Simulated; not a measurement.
Values are calculated unless marked as measured or tabulated.
Species: the bromine ion Br2+. Configuration: [Ar] 3d8 4s2 4p3 4f2 (not the ground configuration). Code: a radial shooting solver on a logarithmic mesh with Libxc functionals. Model: scalar-relativistic Kohn-Sham, SCAN, spin-unpolarised, spherical densities, finite nucleus; meta-GGA in the generalised Kohn-Sham scheme; Fermi nuclear charge, rms radius 4.1629 fm.

Unscreened Slater integrals over Kohn-Sham orbitals (eV).

integral      value
F0(4f,4f)    5.4063
F2(4f,4f)    2.7814
F4(4f,4f)    1.7992
F6(4f,4f)    1.3120
F0(4f,4p)    6.9808
F2(4f,4p)    1.8246
G2(4f,4p)   0.97637
G4(4f,4p)   0.64060
F0(4f,4s)    7.0234
G3(4f,4s)   0.59665
F0(4f,3d)    7.1197
F2(4f,3d)   0.35069
F4(4f,3d)  0.077535
G1(4f,3d)  0.075629
G3(4f,3d)  0.042712
G5(4f,3d)  0.029081
F0(4p,4p)    15.442
F2(4p,4p)    8.2186
F0(4p,4s)    16.210
G1(4p,4s)    11.037
F0(4p,3d)    19.857
F2(4p,3d)    4.6140
G1(4p,3d)    1.5338
G3(4p,3d)    1.4569
F0(4s,4s)    17.132
F0(4s,3d)    21.677
G2(4s,3d)    1.8941
F0(3d,3d)    45.001
F2(3d,3d)    21.884
F4(3d,3d)    13.842

Derived for the open shells (J is the average intra-shell exchange parameter used in DFT+U). 3d: Racah B = F2/49 - 5 F4/441 = 0.2897 eV, C = 35 F4/441 = 1.099 eV, C/B = 3.79, F4/F2 = 0.633, J = (F2 + F4)/14 = 2.552 eV. 4p: J = F2/5 = 1.644 eV. 4f: F4/F2 = 0.647, F6/F2 = 0.472, J = (286 F2 + 195 F4 + 250 F6)/6435 = 0.2291 eV.

Run time: the run behind this took 0.15 s of wall time on one thread (processor not recorded).
